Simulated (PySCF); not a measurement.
## A survey of 15N NMR shifts

[PySCF 2.14: σ from GIAO-PBE0/pcSseg-1; geometry: GFN2-xTB; equivalent nuclei averaged; one conformer; gas phase; non-relativistic]

Shieldings were converted by a linear fit to measured shifts: 15N: δ = -148.07 − 0.921σ (rms 6.3 ppm, 71 shifts vs CH3NO2, solution or neat liquid). Occasional misses reach two or three times the rms, and more in compound classes unlike the fitted ones.

**Question.** Give the 15N shifts of `C=C(C[SiH3])[Si@H](N)F`, `CCOC1=C[Si@H](N[SiH3])C=C1`.

**Answer.** 
```csv
compound,environment,δ (ppm)
C=C(C[SiH3])[Si@H](N)F,"nitrogen bonded to Si, 2 H",-379.5
CCOC1=C[Si@H](N[SiH3])C=C1,"nitrogen bonded to 2 Si, H",-390.5
```

**Question.** Match the shifts -4.9, -37.4, -340.9, -375.1 ppm to `C[SiH2][Si@H](O[SiH3])N([SiH3])[SiH3]`, `C=C(C)[C@@H]1CC[C@@H]1N[SiH2]F`, `CCC(/C=N\C)=C/[SiH2]CF`, `C#C[Si@H]1C=C(N=C)[SiH2]O1`.

**Answer.** -4.9: C#C[Si@H]1C=C(N=C)[SiH2]O1 (imine nitrogen); -37.4: CCC(/C=N\C)=C/[SiH2]CF (imine nitrogen); -340.9: C=C(C)[C@@H]1CC[C@@H]1N[SiH2]F (nitrogen bonded to C, Si, H); -375.1: C[SiH2][Si@H](O[SiH3])N([SiH3])[SiH3] (nitrogen bonded to 3 Si).

Time and hardware: 6 timed runs behind this (PBE0/pcSseg-1 NMR shielding; inputs of 16 to 24 atoms) took 34 s to 2.4 min of wall time each (median 84 s), on one thread of various Arm Neoverse processors. The hosts were shared with other jobs, which can slow a run.
